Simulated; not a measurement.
Species: Md3+. Configuration: [Rn] 5f10 6d2 (not the ground configuration). Calculated with a radial shooting solver on a logarithmic mesh with Libxc functionals: Dirac Kohn-Sham, BLYP, spin-unpolarised, spherical densities, point nucleus; open shells are shared between the two j in proportion to 2j + 1.

Spin-orbit splittings of the eigenvalues, e(l+1/2) - e(l-1/2), with zeta = 2 splitting/(2l+1) and mean radii in bohr:

shell  occ.  splitting (eV)  zeta (eV)  <r> j=l-1/2  <r> j=l+1/2
2p        6            6171       4114      0.03875      0.05031
3p        6            1457      971.2       0.1188       0.1394
3d       10           277.0      110.8       0.1196       0.1255
4p        6           397.3      264.9       0.2711       0.3104
4d       10           69.94      27.97       0.3037       0.3148
4f       14           19.55      5.586       0.2970       0.3023
5p        6           104.4      69.58       0.5714       0.6525
5d       10           15.50      6.199       0.7092       0.7361
5f       10           2.480     0.7085       0.9713       0.9964
6p        6           18.26      12.18        1.309        1.545
6d        2           1.436     0.5745        2.096        2.194

Timing: the run behind this took 0.29 s of wall time on one thread (processor not recorded).
